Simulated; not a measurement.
Values are calculated unless marked as measured or tabulated.
The lawrencium ion Lr58+, 45 electrons, occupied as [Kr] 4d9 (the NIST ground configuration).

Code: a radial shooting solver on a logarithmic mesh with Libxc functionals. Model: Dirac Kohn-Sham, exchange-only PBE, spin-unpolarised, spherical densities, finite nucleus; open shells fill j = l - 1/2 first; Fermi nuclear charge, rms radius 5.95 fm (estimated from 0.836 A^(1/3) + 0.57 fm).

Energy parts (eV):
part                   energy
total              -957125.48
kinetic            1280319.48
electron-nucleus  -2412425.73
Hartree             187453.14
exchange            -12472.36

Orbitals (lengths in bohr, moments of r in powers of bohr; r(max) is where P^2 peaks; r(90%) holds 90 % of the orbital's charge):
| orbital | occ. | eigenvalue (eV) | <r> | <r^2> | r(max) | r(90%) |
|---|---|---|---|---|---|---|
| 1s1/2 | 2 | -156403.1 | 0.01143 | 0.0001871 | 0.006496 | 0.0215 |
| 2s1/2 | 2 | -33084.10 | 0.04704 | 0.002699 | 0.04045 | 0.0752 |
| 2p1/2 | 2 | -32187.70 | 0.03732 | 0.001799 | 0.02771 | 0.0643 |
| 2p3/2 | 4 | -25355.72 | 0.04917 | 0.002950 | 0.03820 | 0.0801 |
| 3s1/2 | 2 | -10906.20 | 0.1225 | 0.01733 | 0.1148 | 0.181 |
| 3p1/2 | 2 | -10491.75 | 0.1140 | 0.01532 | 0.1053 | 0.173 |
| 3p3/2 | 4 | -8840.709 | 0.1344 | 0.02100 | 0.1254 | 0.201 |
| 3d3/2 | 4 | -8203.641 | 0.1151 | 0.01550 | 0.09553 | 0.178 |
| 3d5/2 | 6 | -7892.694 | 0.1208 | 0.01695 | 0.1006 | 0.186 |
| 4s1/2 | 2 | -4899.742 | 0.2503 | 0.07085 | 0.2463 | 0.357 |
| 4p1/2 | 2 | -4709.279 | 0.2452 | 0.06854 | 0.2404 | 0.353 |
| 4p3/2 | 4 | -4173.677 | 0.2764 | 0.08673 | 0.2732 | 0.395 |
| 4d3/2 | 4 | -3884.754 | 0.2638 | 0.07994 | 0.2567 | 0.386 |
| 4d5/2 | 5 | -3783.467 | 0.2720 | 0.08474 | 0.2651 | 0.396 |

The highest occupied level is 4d5/2 at -3783.5 eV. Summed over all electrons, <r^2> = 1.703 bohr^2, which gives a Langevin (diamagnetic) susceptibility term of -1.35 x 10^-6 cm^3/mol.

Run time: the calculation behind this needed 0.09 s of wall time on one thread (processor not recorded).
